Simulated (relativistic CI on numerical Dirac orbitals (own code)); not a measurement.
# Th⁷⁴⁺: computed level list

Computed by Dirac-Coulomb-Breit CI, separate exchange-only KLI orbitals for each configuration, model QED (radiative potential, 1s self-energy scaled to tabulated hydrogen-like ionisation energies), unscaled Slater integrals (own radial code, finite nucleus).

Configurations in the expansion (outside the closed core [Ne]): 3s²3p⁴, 3s²3p³3d, 3s3p⁵, 3p⁶, 3s3p⁴3d, 3s3p³3d², 3p⁵3d, 3s²3p²3d4p, 3s²3p³4s, 3s3p³3d4s, 3p⁵4s, 3s²3p³4p, 3s²3p²3d², 3s²3p3d³, 3s3p²3d³, 3s²3p3d²4s, 3s²3p3d²4p, 3p⁴3d², 3p³3d³, 3p³3d²4s, 3p³3d²4p. Double excitations out of closed p, d and f shells are left out; levels of such configurations are missing from the list, as are those of other unlisted configurations, and high levels can miss mixing partners.

The lowest level is 3s²3p⁴ ³P2, with 67 % of that term; Hund's rules for 3s²3p⁴ give ³P with J = 2, in agreement.

```
No.    Configuration  Term  J  E (10³ cm⁻¹)    %  Next component (%)  Landé g
  1           3s²3p⁴    ³P  2           0.0   67               32 ¹D    1.317
  2           3s²3p⁴    ¹S  0         208.1   65               34 ³P         
  3       3p³(2P°)3d   ³D°  2        2439.0   32              29 ³F°    1.038
  4       3p³(2P°)3d   ³D°  1        2533.8   35              27 ³P°    1.073
  5       3p³(2P°)3d   ³F°  3        2534.2   27              22 ³G°    1.062
  6       3p³(2P°)3d   ³P°  0        2535.8   64              24 ⁵D°         
  7       3p³(2P°)3d   ³F°  4        4077.6   51              24 ⁵D°    1.236
  8       3p³(2D°)3d   ³D°  2        4167.0   34              29 ³P°    1.210
  9       3p³(2P°)3d   ³D°  3        4351.7   46              20 ¹F°    1.206
 10       3p³(4S°)3d   ³D°  1        4476.3   32              29 ³P°    1.060
 11   3p²(1S)3d²(3F)    ³F  2        4989.7   41               21 ⁵G    0.760
 12   3p²(3P)3d²(1S)    ³P  0        5262.6   59               25 ⁵D         
 13   3p²(1S)3d²(3F)    ³F  3        6689.5   33               20 ⁵G    1.064
 14   3p²(1S)3d²(3P)    ³P  2        6803.9   23               19 ³F    1.156
 15   3p²(1S)3d²(1G)    ¹G  4        6850.1   26               23 ³F    1.041
 16   3p²(1S)3d²(3P)    ³P  1        6863.3   38               31 ⁵D    1.492
 17           3s²3p⁴    ³P  1        7374.6   99                        1.482
 18           3s²3p⁴    ¹D  2        7468.3   67               32 ³P    1.139
 19   3p²(1S)3d²(3F)    ³F  4        8479.2   32               16 ³G    1.173
 20   3p²(1S)3d²(3P)    ³P  2        8581.9   22               19 ³F    1.191
 21   3p²(3P)3d²(1S)    ³P  0        8857.2   62               22 ¹S         
 22            3s3p⁵   ³P°  2        9417.8   84      8 3s²3p³3d ³P°    1.449
 23            3s3p⁵   ¹P°  1        9584.6   27     23 3s²3p³3d ⁵D°    1.174
 24       3p³(2D°)3d   ³F°  2        9706.0   44              30 ⁵D°    1.025
 25       3p³(4S°)3d   ⁵D°  0        9722.8   55              23 ³P°         
 26       3p³(2D°)3d   ³D°  1        9763.3   38              23 ⁵D°    1.027
 27       3p³(2D°)3d   ³G°  3        9786.5   37              26 ³F°    1.050
 28       3p³(2D°)3d   ³G°  4        9857.8   50              39 ¹G°    1.031
 29       3p³(2P°)3d   ³F°  2       10010.9   69              21 ¹D°    0.787
 30       3p³(2D°)3d   ³D°  3       10158.7   34              26 ¹F°    1.151
 31       3p³(2D°)3d   ³D°  2       10257.9   33              24 ³P°    1.240
 32       3p³(2D°)3d   ³S°  1       10331.8   28              27 ³P°    1.346
 33       3p³(2P°)3d   ³D°  1       10466.8   32              24 ¹P°    0.988
 34       3p³(4S°)3d   ⁵D°  4       11302.5   53              22 ³G°    1.291
 35       3p³(2D°)3d   ³D°  3       11304.4   53              27 ⁵D°    1.305
 36       3p³(2D°)3d   ³F°  4       11431.2   71              26 ¹G°    1.166
 37       3p³(2D°)3d   ³G°  5       11459.7  100                        1.179
 38       3p³(4S°)3d   ³D°  1       11482.5   49              27 ¹P°    0.852
 39       3p³(2D°)3d   ¹S°  0       11504.9   56              43 ³P°         
 40       3p³(2P°)3d   ³D°  2       11661.0   44              39 ³P°    1.273
 41  3s3p⁴(3P)<4P>3d    ⁵D  2       11697.0   32               24 ³D    1.384
 42       3p³(2P°)3d   ¹F°  3       11729.6   36              34 ³F°    1.102
 43  3s3p⁴(3P)<4P>3d    ⁵P  1       11738.0   36               20 ⁵D    1.691
 44       3p³(4S°)3d   ³D°  2       11765.4   48              19 ¹D°    1.122
 45       3p³(2D°)3d   ³S°  1       11788.9   40              30 ¹P°    1.336
 46  3s3p⁴(3P)<4P>3d    ⁵D  3       11794.8   30               20 ³F    1.284
 47  3s3p⁴(3P)<4P>3d    ³F  4       11850.8   38               24 ⁵F    1.198
 48       3p³(2D°)3d   ¹F°  3       11851.1   45              30 ³D°    1.097
 49       3p³(2D°)3d   ³P°  2       11868.8   46              40 ¹D°    1.227
 50  3s3p⁴(3P)<2P>3d    ³D  1       12004.4   38               12 ⁵P    1.061
 51   3p²(3P)3d²(3F)    ⁵G  2       12077.4   16       15 3s3p⁴3d ³D    0.872
 52  3s3p⁴(3P)<2P>3d    ³P  0       12117.9   57     13 3s²3p²3d² ³P         
 53  3s3p⁴(1S)<2S>3d    ³D  1       12138.2   33     25 3s²3p²3d² ⁵F    0.425
 54  3s3p⁴(1D)<2D>3d    ³G  3       12152.4   21               20 ³F    0.955
 55  3s3p⁴(1S)<2S>3d    ³D  2       12195.4   34               16 ¹D    1.129
 56   3p²(3P)3d²(3F)    ⁵G  3       12354.6   26               22 ³G    0.944
 57   3p²(1D)3d²(3F)    ³H  4       12383.6   36               22 ¹G    0.978
 58   3p²(3P)3d²(3F)    ⁵F  1       12411.1   26       21 3s3p⁴3d ³D    0.541
 59  3s3p⁴(3P)<2P>3d    ³D  2       12445.9   19               14 ¹D    0.900
 60   3p²(3P)3d²(1S)    ³P  1       12771.4   35               23 ⁵D    1.494
 61   3p²(1D)3d²(3F)    ³F  2       12790.5   25               19 ³D    1.102
 62   3p²(3P)3d²(3F)    ³F  3       12903.0   21               17 ³G    1.062
 63   3p²(1D)3d²(3F)    ³D  1       12921.7   26               22 ³P    1.043
 64   3p²(1D)3d²(3P)    ³D  2       12948.2   20               17 ³F    1.114
 65   3p²(1D)3d²(3F)    ³P  0       13017.2   44               21 ⁵D         
 66  3s3p⁴(3P)<4P>3d    ⁵F  5       13308.1   66               30 ³G    1.313
 67  3s3p⁴(1D)<2D>3d    ³F  4       13334.7   45               39 ⁵D    1.321
 68  3s3p⁴(3P)<4P>3d    ³P  0       13545.1   65               22 ¹S         
 69  3s3p⁴(3P)<4P>3d    ³P  1       13592.8   41               16 ³S    1.524
 70  3s3p⁴(3P)<4P>3d    ³D  3       13597.1   28               20 ¹F    1.187
```

Energies count from the lowest computed level; ° marks odd parity. Percentages are summed over parent terms; the parents shown are those of the largest component, closed shells are left out there, and <> holds an intermediate term.

The mean weight of the leading LS term, summed over parents, in these 70 levels is 43 %, and that of the leading jj configuration (from the same eigenvectors) 91 %, so jj coupling describes them better and the LS labels are nominal.

At this charge energies of transitions that change n are usually good to better than 1 %, and those within a shell (Δn = 0) to a few per cent.

LS names give the leading component of a level, which can be under half, so a name can repeat, a term be missing and a line seem to break the LS rules.

The run behind this took 3.3 s (wall time) on one thread of Arm Neoverse N1. The host was shared with other jobs, which can slow a run.
